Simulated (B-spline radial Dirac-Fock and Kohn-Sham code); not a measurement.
# Form factor and incoherent scattering function of Bh⁹⁴⁺

System: the Bh⁹⁴⁺ ion in the configuration [Ne] 3s2 3p1 (predicted ground configuration).

The computed values come from an atomic code on a B-spline grid: Dirac-Fock densities. f₀ is the Fourier transform of the spherical electron density, S the Waller-Hartree incoherent function, and s = sin θ/λ. The electron scattering factor follows from the Mott-Bethe formula f_e = 0.023934 Å⁻¹·(Z − f₀)/s².

```
s (Å⁻¹)      f₀      S  f_e (Å)
      0  13.000  0.000        –
   0.05  12.999  0.002  899.929
    0.1  12.996  0.006  224.990
   0.15  12.990  0.015  100.002
    0.2  12.982  0.026   56.256
   0.25  12.972  0.040   36.007
    0.3  12.960  0.058   25.008
   0.35  12.945  0.079   18.376
    0.4  12.929  0.103   14.072
   0.45  12.910  0.130   11.121
    0.5  12.889  0.160    9.010
    0.6  12.841  0.228    6.260
    0.7  12.785  0.308    4.602
    0.8  12.720  0.398    3.526
    0.9  12.648  0.498    2.788
      1  12.569  0.608    2.260
    1.1  12.482  0.725    1.870
    1.2  12.388  0.851    1.573
    1.4  12.183  1.120    1.158
    1.6  11.954  1.410    0.889
    1.8  11.707  1.713    0.704
      2  11.443  2.023    0.572
    2.5  10.738  2.795    0.369
      3  10.005  3.520    0.258
    3.5   9.286  4.170    0.191
      4   8.608  4.746    0.147
      5   7.426  5.729    0.095
      6   6.474  6.575    0.067
```

f₀ starts at the number of electrons, 13, and has fallen to half at s ≈ 5.97 Å⁻¹. The sum of ⟨r²⟩ over the electrons is 0.06066 bohr². For an ion f_e diverges as s goes to zero, because of the net charge.
